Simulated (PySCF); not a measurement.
Al2H6O2, neutral, multiplicity 1. Atoms are numbered in the order given.

```xyz
10

Al     0.0000     0.0000     1.4443
Al     0.0000     0.0000    -1.4443
O      0.0000     1.1915     0.0000
H      0.0000     2.1558     0.0000
H      1.3840     0.0000     2.2187
H     -1.3840     0.0000     2.2187
O      0.0000    -1.1915     0.0000
H      0.0000    -2.1558     0.0000
H      1.3840     0.0000    -2.2187
H     -1.3840     0.0000    -2.2187
```

Geometry optimised at TPSSh-D3(BJ)/def2-SVP. A frequency run showed that this geometry is not a minimum. The isomer is the one that the SMILES or the coordinates give; other isomers of the formula were not compared.

The numbers are results of PySCF with PBE/def2-TZVP, not measurements.

ESP charges are fitted to the potential on shells at 1.4 to 2.0 van der Waals radii. Atomic charges (e):

| atom | meta-Löwdin | ESP fit | IAO | Löwdin |
|---|---|---|---|---|
| Al1 | ? | 0.64 | 0.81 | -0.06 |
| Al2 | ? | 0.64 | 0.81 | -0.06 |
| O3 | ? | -0.60 | -0.75 | 0.09 |
| H4 | ? | 0.45 | 0.38 | 0.20 |
| H5 | ? | -0.25 | -0.22 | -0.11 |
| H6 | ? | -0.25 | -0.22 | -0.11 |
| O7 | ? | -0.60 | -0.75 | 0.09 |
| H8 | ? | 0.45 | 0.38 | 0.20 |
| H9 | ? | -0.25 | -0.22 | -0.11 |
| H10 | ? | -0.25 | -0.22 | -0.11 |

Fill in the missing entries. (Estimate from the structure and the level; the computed values follow.)


- Al1, meta-Löwdin: 0.65
- Al2, meta-Löwdin: 0.65
- O3, meta-Löwdin: -0.70
- H4, meta-Löwdin: 0.37
- H5, meta-Löwdin: -0.16
- H6, meta-Löwdin: -0.16
- O7, meta-Löwdin: -0.70
- H8, meta-Löwdin: 0.37
- H9, meta-Löwdin: -0.16
- H10, meta-Löwdin: -0.16
